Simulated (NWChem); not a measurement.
```
              SMILES    formula       geometry optimised at
-  -----------------  ---------  --------------------------
A         c1c(occ1)S     C4H4OS  B3LYP/6-31G* (spherical d)
B          OC[SiH2]O    CH6O2Si               PBE0/def2-SVP
C  N1[Si@@H](COC=1)F  C2H4FNOSi               PBE0/def2-SVP
D            ClC1CC1     C3H5Cl               PBE0/def2-SVP
```

**Question.** Rank by dipole moment, lowest first, as NWChem gives it at M05-2X/def2-SVP. Flexible species stand in one conformer each, which need not be the lowest.

**Answer.** A (1.54 D), D (1.80 D), C (2.40 D), B (3.15 D)
